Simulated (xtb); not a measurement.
xtb input (GFN-FF):

```bash
xtb mol.xyz --gfnff --opt tight --chrg 0 --uhf 0
```
mol.xyz:
```
2

Li    -0.00000000    -0.00000000    -3.55343741
Cs     0.00000000     0.00000000     0.19382386
```

Output:

```
           -------------------------------------------------
          |                Calculation Setup                |
           -------------------------------------------------

          ==================== Thresholds ====================
          CN  :   150.00000
          rep :   500.00000
          disp:  2500.00000
          HB1 :   250.00000
          HB2 :   450.00000

          Pauling EN used:
          Z : 3  EN :  0.98
          Z :55  EN :  0.79
          electric field strengths (au): 0.000

           -------------------------------------------------
          |           Force Field Initialization            |
           -------------------------------------------------

          distances ...
          ----------------------------------------
          generating topology and atomic info file ...
          pair mat ...
          computing topology distances matrix with Floyd-Warshall algo ...
          making topology EEQ charges ...
          #fragments for EEQ constrain: 1
          ----------------------------------------
          generating topology and atomic info file ...
          pair mat ...
          computing topology distances matrix with Floyd-Warshall algo ...
          making topology EEQ charges ...
          #fragments for EEQ constrain: 1
          rings ...
          # BATM   0
          # H in HB   0

  atom   neighbors  erfCN metchar sp-hybrid imet pi  qest     coordinates
    1  Li      1    0.92   0.16         0    1    0   0.017   -0.000000   -0.000000   -6.715024
    2  Cs      1    0.92   0.16         0    1    0  -0.017    0.000000    0.000000    0.366274

          #atoms :   2
          #bonds :   1
          #angl  :   0
          #tors  :   0
          #nmol  :   1
          #optfrag :   1
           -------------------------------------------------
          |                   G F N - F F                   |
          |          A general generic force-field          |
          |                  Version 1.0.3                  |
           -------------------------------------------------
          Number of HB bonds (bound hydrogen)     0
          Number of HB bonds (unbound hydrogen)   0
          Number of XB bonds                      0

 E+G (total)                   0 d,  0 h,  0 min,  0.000 sec
 distance/D3 list               ...        0 min,  0.000 sec (  1.322%)
 non bonded repulsion           ...        0 min,  0.000 sec ( 13.397%)
 dCN                            ...        0 min,  0.000 sec (  3.227%)
 EEQ energy and q               ...        0 min,  0.000 sec ( 25.442%)
 D3                             ...        0 min,  0.000 sec ( 24.268%)
 EEQ gradient                   ...        0 min,  0.000 sec (  3.818%)
 bonds                          ...        0 min,  0.000 sec (  6.551%)
 bend and torsion               ...        0 min,  0.000 sec (  0.946%)
 bonded ATM                     ...        0 min,  0.000 sec (  0.539%)
 HB/XB (incl list setup)        ...        0 min,  0.000 sec ( 12.200%)

         :::::::::::::::::::::::::::::::::::::::::::::::::::::
         ::                     SUMMARY                     ::
         :::::::::::::::::::::::::::::::::::::::::::::::::::::
         :: total energy              -0.012778108435 Eh    ::
         :: gradient norm              0.004521156647 Eh/a0 ::
         ::.................................................::
         :: bond energy               -0.012149900235 Eh    ::
         :: angle energy               0.000000000000 Eh    ::
         :: torsion energy             0.000000000000 Eh    ::
         :: repulsion energy           0.000001221298 Eh    ::
         :: electrostat energy        -0.000371363414 Eh    ::
         :: dispersion energy         -0.000258066085 Eh    ::
         :: HB energy                  0.000000000000 Eh    ::
         :: XB energy                  0.000000000000 Eh    ::
         :: bonded atm energy          0.000000000000 Eh    ::
         :: external energy            0.000000000000 Eh    ::
         :: add. restraining           0.000000000000 Eh    ::
         :: total charge               0.000000000000 e     ::
         :::::::::::::::::::::::::::::::::::::::::::::::::::::

      -----------------------------------------------------------
     |                   =====================                   |
     |                        A N C O P T                        |
     |                   =====================                   |
     |               Approximate Normal Coordinate               |
     |                Rational Function Optimizer                |
      -----------------------------------------------------------
      -----------------------------------------------------------
     |                   =====================                   |
     |                        A N C O P T                        |
     |                   =====================                   |
     |               Approximate Normal Coordinate               |
     |                Rational Function Optimizer                |
      -----------------------------------------------------------

          ...................................................
          :                      SETUP                      :
          :.................................................:
          :   optimization level             tight          :
          :   max. optcycles                   200          :
          :   ANC micro-cycles                  20          :
          :   degrees of freedom                 1          :
          :.................................................:
          :   RF solver                   davidson          :
          :   write xtbopt.log                true          :
          :   linear (good luck)              true          :
          :   energy convergence         0.1000000E-05 Eh   :
          :   grad. convergence          0.8000000E-03 Eh/α :
          :   maxmium RF displ.          1.0000000          :
          :   Hlow (freq-cutoff)         0.1000000E-01      :
          :   Hmax (freq-cutoff)         5.0000000          :
          :   S6 in model hess.         20.0000000          :
          ...................................................

generating ANC from exact Hessian ...
Using GFN-FF Lindh-Hessian
 Shifting diagonal of input Hessian by    9.9806390488911233E-003
 Lowest  eigenvalues of input Hessian
    0.000000    0.000000    0.000000    0.000000    0.000000    0.010000
 Highest eigenvalues
    0.000000    0.000000    0.000000    0.000000    0.000000    0.010000

........................................................................
.............................. CYCLE    1 ..............................
........................................................................
     iter. time                 ...        0 min,  0.000 sec
 * total energy  :    -0.0127781 Eh     change        0.0000000E+00 Eh
   gradient norm :     0.0045212 Eh/α   predicted     0.0000000E+00 (   0.00%)
   displ. norm   :     0.3850748 α      lambda       -0.1740981E-02
   maximum displ.:     0.3850748 α      in ANC's #1, #1, #1, ...

........................................................................
.............................. CYCLE    2 ..............................
........................................................................
     iter. time                 ...        0 min,  0.000 sec
 * total energy  :    -0.0128444 Eh     change       -0.6626294E-04 Eh
   gradient norm :     0.0042282 Eh/α   predicted    -0.9995705E-03 (1408.49%)
   displ. norm   :     0.1800572 α      lambda       -0.7613176E-03
   maximum displ.:     0.1800572 α      in ANC's #1, #1, #1, ...

........................................................................
.............................. CYCLE    3 ..............................
........................................................................
     iter. time                 ...        0 min,  0.000 sec
 * total energy  :    -0.0132405 Eh     change       -0.3961010E-03 Eh
   gradient norm :     0.0001091 Eh/α   predicted    -0.3929992E-03 (  -0.78%)
   displ. norm   :     0.0071510 α      lambda       -0.5215568E-06
   maximum displ.:     0.0071510 α      in ANC's #1, #1, #1, ...

........................................................................
.............................. CYCLE    4 ..............................
........................................................................
     iter. time                 ...        0 min,  0.000 sec
 * total energy  :    -0.0132406 Eh     change       -0.1774829E-06 Eh
   gradient norm :     0.0000594 Eh/α   predicted    -0.2599749E-06 (  46.48%)
   displ. norm   :     0.0025219 α      lambda       -0.9863662E-07
   maximum displ.:     0.0025219 α      in ANC's #1, #1, #1, ...

   *** GEOMETRY OPTIMIZATION CONVERGED AFTER 4 ITERATIONS ***

------------------------------------------------------------------------
 total energy gain   :        -0.0004625 Eh       -0.2902 kcal/mol
 total RMSD          :         0.1399128 a0        0.0740 Å
 total power (kW/mol):        -0.3036006 (step)-1287.9372 (real)
------------------------------------------------------------------------

 ANCopt (total)                0 d,  0 h,  0 min,  0.001 sec
 optimizer setup                ...        0 min,  0.000 sec ( 15.369%)
 model hessian                  ...        0 min,  0.000 sec (  3.723%)
 ANC generation                 ...        0 min,  0.000 sec ( 19.394%)
 coordinate transformation      ...        0 min,  0.000 sec (  2.850%)
 single point calculation       ...        0 min,  0.000 sec ( 14.629%)
 optimization log               ...        0 min,  0.000 sec ( 11.625%)
 hessian update                 ...        0 min,  0.000 sec (  0.903%)
 rational function              ...        0 min,  0.000 sec ( 13.591%)

================
 final structure:
================
2
 xtb: 6.7.1
Li           0.00000000000000        0.00000000000000       -3.47939873175427
Cs           0.00000000000000        0.00000000000000        0.11978518175427
Note: The following floating-point exceptions are signalling: IEEE_DIVIDE_BY_ZERO IEEE_UNDERFLOW_FLAG IEEE_DENORMAL
normal termination of xtb

 Bond Distances (Angstroems)
 ---------------------------
Li1-Cs2=3.5992       Cs2-Li1=3.5992
 Cs Li Rav=3.5992 sigma=0.0000  Rmin=3.5992  Rmax=3.5992     1

 selected bond angles (degree)
 --------------------

 selected dihedral angles (degree)
 ---------------------------------

           -------------------------------------------------
          |                Final Singlepoint                |
           -------------------------------------------------
         :::::::::::::::::::::::::::::::::::::::::::::::::::::
         ::                     SUMMARY                     ::
         :::::::::::::::::::::::::::::::::::::::::::::::::::::
         :: total energy              -0.013240649886 Eh    ::
         :: gradient norm              0.000059416786 Eh/a0 ::
         ::.................................................::
         :: bond energy               -0.012599762380 Eh    ::
         :: angle energy               0.000000000000 Eh    ::
         :: torsion energy             0.000000000000 Eh    ::
         :: repulsion energy           0.000002605191 Eh    ::
         :: electrostat energy        -0.000392509589 Eh    ::
         :: dispersion energy         -0.000250983108 Eh    ::
         :: HB energy                  0.000000000000 Eh    ::
         :: XB energy                  0.000000000000 Eh    ::
         :: bonded atm energy          0.000000000000 Eh    ::
         :: external energy            0.000000000000 Eh    ::
         :: add. restraining           0.000000000000 Eh    ::
         :: total charge               0.000000000000 e     ::
         :::::::::::::::::::::::::::::::::::::::::::::::::::::

           -------------------------------------------------
          |                Property Printout                |
           -------------------------------------------------

molecular dipole:
                 x           y           z       tot (Debye)
 q only:        0.000       0.000      -0.113       0.287
           -------------------------------------------------
          |                Geometry Summary                 |
           -------------------------------------------------

      molecular mass/u    :      139.8454886
   center of mass at/Å    :        0.0000000       0.0000000      -0.0588296
  moments of inertia/u·Å² :        0.0000000E+00   0.8544059E+02   0.8544059E+02
rotational constants/cm⁻¹ :             Infinity   0.1973024E+00   0.1973024E+00

optimized geometry written to: xtbopt.xyz

           -------------------------------------------------
          | TOTAL ENERGY               -0.013240649886 Eh   |
          | GRADIENT NORM               0.000059416786 Eh/α |
           -------------------------------------------------
########################################################################
[WARNING] Runtime exception occurred
-1- gfnff_setup: Could not read topology file.
########################################################################

------------------------------------------------------------------------
------------------------------------------------------------------------
 total:
 SCF:
 ANC optimizer:
```
